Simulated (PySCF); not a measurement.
PySCF was given this input:
```python
from pyscf import gto, scf, dft

mol = gto.Mole()
mol.atom = '''
    Te   -0.00170000    0.78910000    0.00000000
    H    -1.13910000   -0.39800000    0.00000000
    H     1.14080000   -0.39100000    0.00000000
'''
mol.basis = 'def2-svpd'
mol.ecp = {'Te': 'def2-svpd'}
mol.spin = 2
mol.verbose = 4
mol.build()

mf = dft.UKS(mol)
mf.xc = 'r2scan'
mf = mf.density_fit(auxbasis='def2-universal-jkfit')
mf.kernel()
```

Task: What does this run give for the HOMO energy, total energy, Mulliken (on the basis functions themselves) charges in atom order, dipole moment, nuclear repulsion energy?

Result: 
- HOMO energy = -2.30 eV
- total energy = -269.162618 Ha
- Mulliken (on the basis functions themselves) charges in atom order = Te1 0.00, H2 0.00, H3 0.00
- dipole moment = 0.26 D
- nuclear repulsion energy = 15.6892 Eh

These values belong to the state on which the SCF converged, which isn't shown to be the lowest.
